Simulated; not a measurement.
Consider the ligand exchange at the Si–C bond: `C=C[SiH](N)Cl` + NH₃ → `N[SiH](N)Cl` + ethylene.

Program: an electronic-structure code. Geometries: PBE0-D4/def2-TZVP. ΔE: electronic, gas phase. CBS: MP2 limit from def2 TZ/QZ plus the TZ coupled-cluster correction, frozen cores. This one scheme is used for every species. DFT in def2-TZVPP. HSE06 is defined as in plane-wave codes. Each species was taken in one conformer, which may not be the lowest.

(1) Is it downhill or uphill in electronic energy at CCSD(T)/CBS, and by how much? (Estimate.)

(2) What do these levels give: PBE-D4, BLYP-D4, HSE06-D4, PBE-QIDH, PBE, revPBE, PBE0, r2SCANh, RPA@PBE/def2-TZVPP, MP2/def2-SVP, MP2/def2-QZVPP, HF/CBS(def2)? (Best estimate.)

Largest T1 diagnostic among the species: 0.011.

Results:

(1) The calculation gave: Downhill: ΔE = -13.9 kcal/mol.

(2) The calculation gave: PBE-D4 -12.2, BLYP-D4 -13.2, HSE06-D4 -13.0, PBE-QIDH -14.1, PBE -12.9, revPBE -12.9, PBE0 -13.7, r2SCANh -14.5, RPA@PBE/def2-TZVPP -13.2, MP2/def2-SVP -12.9, MP2/def2-QZVPP -13.9, HF/CBS(def2) -17.6 kcal/mol.

Leaving LDA and LC-ωPBE aside and taking each functional with its dispersion term where it has one, the values, not all of them listed here, spread over 3.2 kcal/mol, from CAM-B3LYP-D4 to revPBE-D4. From BLYP to BHLYP (50 % exact exchange), in def2-TZVPP and without D4, ΔE moves by −1.6 kcal/mol. At CCSD(T), def2-SVP lies +1.2 kcal/mol from the extrapolated value and def2-TZVPP +0.1 kcal/mol.

Wall-clock times of runs on species here (4 to 11 atoms): LC-wPBE/def2-TZVPP single point (2 runs), 0.65 to 0.75 s each on 2 threads; PBE0-D4/def2-TZVP vibrational analysis (4 runs), 7.5 s to 2.9 min each on 2 to 4 threads. The processor was AMD EPYC 7R13 (where recorded). Some hosts were shared, so the times are rough. The program was a development build.
